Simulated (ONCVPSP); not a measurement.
## Building the ONCV potential for gallium (Ga) (LDA (Perdew-Wang 92), scalar-relativistic).

Input for ONCVPSP 4.0.1:

```
# ATOM AND REFERENCE CONFIGURATION
# atsym  z   nc   nv     iexc    psfile
  Ga 31.00    5    2  -001012      upf
#
#   n    l    f
    1    0    2.00
    2    0    2.00
    2    1    6.00
    3    0    2.00
    3    1    6.00
    3    2   10.00
    4    0    2.00
#
# PSEUDOPOTENTIAL AND OPTIMIZATION
# lmax
    2
#
#   l,   rc,      ep,       ncon, nbas, qcut
    0    1.85    0.00    4    7    4.50
    1    1.80    0.40    3    7    4.30
    2    0.70    0.00    4    7   15.40
#
# LOCAL POTENTIAL
# lloc, lpopt,  rc(5),   dvloc0
    4    5    0.45    4.00
#
# VANDERBILT-KLEINMAN-BYLANDER PROJECTORs
# l, nproj, debl
    0    2    1.10
    1    1    3.50
    2    3    1.40
#
# MODEL CORE CHARGE
# icmod, fcfact, rcfact
    3    3.00    1.15
#
# LOG DERIVATIVE ANALYSIS
# epsh1, epsh2, depsh
   -3.00    5.00    0.02
#
# OUTPUT GRID
# rlmax, drl
    6.00    0.01
#
# TEST CONFIGURATIONS
# ncnf
    4
# nvcnf
#   n    l    f
    3
    3    2   10.00
    4    0    2.00
    4    1    1.00
#
    2
    3    2   10.00
    4    0    1.00
#
    2
    3    2   10.00
    4    0    0.00
#
    3
    3    2   10.00
    4    0    2.00
    4    1    0.50
#
```

Command:

```bash
oncvpsp.x < Ga.dat > Ga.out
```

Output (shortened: citation, most of the input echo, consistency checks and plot data are left out):

```
ONCVPSP  (Optimized Norm-Conservinng Vanderbilt PSeudopotential)
scalar-relativistic version 4.0.1

#   n    l    f        energy (Ha)
    1    0    2.00    -3.7554540E+02
    2    0    2.00    -4.6613230E+01
    2    1    6.00    -4.0665695E+01
    3    0    2.00    -5.7257095E+00
    3    1    6.00    -3.9333277E+00
    3    2   10.00    -1.0200481E+00
    4    0    2.00    -6.1200832E-01

Reference configufation results
  iterations    28
  all-electron total energy (Ha)   -1.94090577D+03

Begin loop to  construct optimized pseudo wave functions
and semi-local pseudopoentials for all angular momenta

   Wellstate for l =  0  n =  5
     eigenvalue =   0.4880
     asymptotic potential =   0.9880
     half-point radius =  3.4855

Calculating optimized projector #   1

 for l=   0

    Fraction of norm inside rc  0.370314
    Optimizing pswf for qcut=   4.49 a_B^-1,  ecut=  10.09 Ha
    Residual kinetic energy error=  1.09D-04 Ha
 ERROR pspot:  first pseudo wave function has node,          program will stop
 ERROR pspot: try changing psp parameters for this l
```

The run stopped because the optimised pseudo-wave of the first projector has a node, so the radial equation cannot be inverted for a potential.

The run took about 0.24 s on one core of a shared server CPU.
